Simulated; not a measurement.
Reactions of CH5ClGeOS (`C[O][GeH]([SH])[Cl]`).

Calculated with an electronic-structure code (gas phase, PBE0-D4/def2-TZVP geometries, no zero-point term in ΔE). CCSD(T)/CBS adds triple-zeta CCSD(T) − MP2 to the extrapolated MP2 energy (def2 sets, frozen cores). This one scheme is used for every species. Functionals use def2-TZVPP. Elements past krypton have def2 core potentials. For Ge, Hf, Se outer-core shells are correlated without core-valence functions, which leaves a few kJ/mol of doubt a bond. Scalar relativity is left out up to krypton. Each species was taken in one conformer, which may not be the lowest. Close contacts that the SMILES don't draw, and that count in the energies: H···Hf 2.70 Å in `C[S][Hf]([F])([F])[F]`.

| reaction | ωB97X-V (eV) | r2SCAN-D4 (eV) | PBE0-D4 (eV) | MP2/CBS(def2) (eV) |
| --- | --- | --- | --- | --- |
| `C[O][GeH]([SH])[Cl]` + `COBCl` → `C[O][GeH]([Cl])[O]C` + `SBCl` | 0.73 | 0.74 | 0.77 | 0.73 |
| `C[O][GeH]([SH])[Cl]` + `C[S][Hf]([F])([F])[F]` → `C[O][GeH]([Cl])[S]C` + `[F][Hf]([F])([F])[SH]` | -0.08 | -0.07 | -0.08 | -0.07 |
| `C[O][GeH]([SH])[Cl]` + `N[SiH]([SiH3])[SeH]` → `C[O][GeH]([Cl])[SeH]` + `N[SiH]([SiH3])S` | -0.08 | -0.09 | -0.08 | -0.07 |
| `C[O][GeH]([SH])[Cl]` + `S[SiH]1CO1` → `C[O][GeH2][Cl]` + `SS[SiH]1CO1` | 1.10 | 1.11 | 1.08 | 1.13 |
| `C[O][GeH]([SH])[Cl]` + `FC[SiH2]F` → `[F][GeH]([SH])[Cl]` + `COC[SiH2]F` | -0.36 | -0.37 | -0.37 | -0.35 |
| `C[O][GeH]([SH])[Cl]` + `N[SiH](O)Cl` → `[SH][GeH]([Cl])[Cl]` + `CO[SiH](N)O` | -0.30 | -0.30 | -0.31 | -0.28 |
| `C[O][GeH]([SH])[Cl]` + `C#C[SiH](F)OC` → `C[O][GeH]([SH])[O]C` + `C#C[SiH](F)Cl` | 0.56 | 0.56 | 0.57 | 0.54 |
| `C[O][GeH]([SH])[Cl]` + H₂O → `C[O][GeH]([OH])[Cl]` + H₂S | 0.07 | 0.11 | 0.19 | 0.18 |
| `C[O][GeH]([SH])[Cl]` + `CC(C)[O][AlH][F]` → `C[O][GeH2][SH]` + `CC(C)[O][Al]([F])[Cl]` | -0.72 | -0.77 | -0.72 | -0.75 |
| `C[O][GeH]([SH])[Cl]` + `CN[SiH3]` → `C[NH][GeH]([Cl])[O]C` + `[SiH3]S` | 0.23 | 0.26 | 0.25 | 0.23 |

**Question.** Give the CCSD(T)/CBS values in the same order. (An estimate is asked.)

**Answer.** The calculation gave: 0.73, -0.07, -0.07, 1.10, -0.34, -0.30, 0.55, 0.13, -0.76, 0.22 eV.

Largest T1 diagnostic: 0.016, for `[F][Hf]([F])([F])[SH]`.

Wall-clock times of runs on species here (3 to 14 atoms): PBE0-D4/def2-TZVPP single point (31 runs), 0.2 to 8.5 s each on 2 to 4 threads, plus one NVIDIA H100 GPU for 6 of the runs; wB97X-V/def2-TZVPP single point (31 runs), 0.45 to 18 s each on 2 to 4 threads, plus one NVIDIA H100 GPU for 6 of the runs; PBE0-D4/def2-TZVP relaxation (31 runs), 0.6 s to 2 min each on 2 to 4 threads, plus one NVIDIA H100 GPU for 11 of the runs; PBE0-D4/def2-TZVP vibrational analysis (21 runs), 0.8 s to 3.9 min each on 2 to 4 threads, plus one NVIDIA H100 GPU for 2 of the runs. They ran on various AMD EPYC, Arm Neoverse and Intel Xeon processors (where recorded). Some hosts and some GPUs were shared, and the program was a development build.
